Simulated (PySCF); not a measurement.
Mean polarisability (bohr³) of eight silicon and germanium compounds: PBE beside CAM-B3LYP, computed with PySCF for isolated molecules in the bases named; differences from unrounded values. The eight are the first of their class met in an unordered collection, after screening for sound electronic states; none was chosen by its value. Each molecule has one DFT geometry for both levels.

```
molecule                                                    basis  CAM-B3LYP   PBE  difference
------------------------------------------------------  ---------  ---------  ----  ----------
C₂H₈O₃Si, SMILES COC[SiH](O)O                           def2-TZVP       59.8  63.7         3.9
CH6FNOSi2, SMILES F[Si@@H]1CN[SiH2]O1                   def2-TZVP       63.9  67.7         3.8
Si(CCH)(Cl)(Me)2 (C₄H₇ClSi), SMILES C#C[Si](C)(C)Cl     def2-TZVP       80.3   ___         ___
C3H5FOSi, SMILES C#C[Si@H](O)CF                         def2-TZVP       60.0  63.5         3.4
C2H8O2Si, SMILES CO[Si@@H](C)O                          def2-TZVP       55.1  58.1         3.0
C3H9NOSi, SMILES C/C=C/[Si@@H](N)O                      def2-TZVP       72.5  76.6         4.1
CH7FN2Si, SMILES CN[Si@H](N)F                           def2-TZVP       51.0   ___         ___
3-silylpropylsilane (C3H12Si2), SMILES [SiH3]CCC[SiH3]  def2-TZVP       89.3   ___         ___
```

**Question.** What belongs in the gaps? (Estimate from the structure and the level; the computed values follow.)

**Answer.** 
- 3-silylpropylsilane (C3H12Si2), SMILES [SiH3]CCC[SiH3], PBE: 93.7
- 3-silylpropylsilane (C3H12Si2), SMILES [SiH3]CCC[SiH3], difference: 4.4
- Si(CCH)(Cl)(Me)2 (C₄H₇ClSi), SMILES C#C[Si](C)(C)Cl, PBE: 84.1
- Si(CCH)(Cl)(Me)2 (C₄H₇ClSi), SMILES C#C[Si](C)(C)Cl, difference: 3.8
- CH7FN2Si, SMILES CN[Si@H](N)F, PBE: 54.1
- CH7FN2Si, SMILES CN[Si@H](N)F, difference: 3.2

PBE lies below CAM-B3LYP in 0 and above it in 8 of the eight; the mean signed difference is 3.7 and the largest 4.4 bohr³.
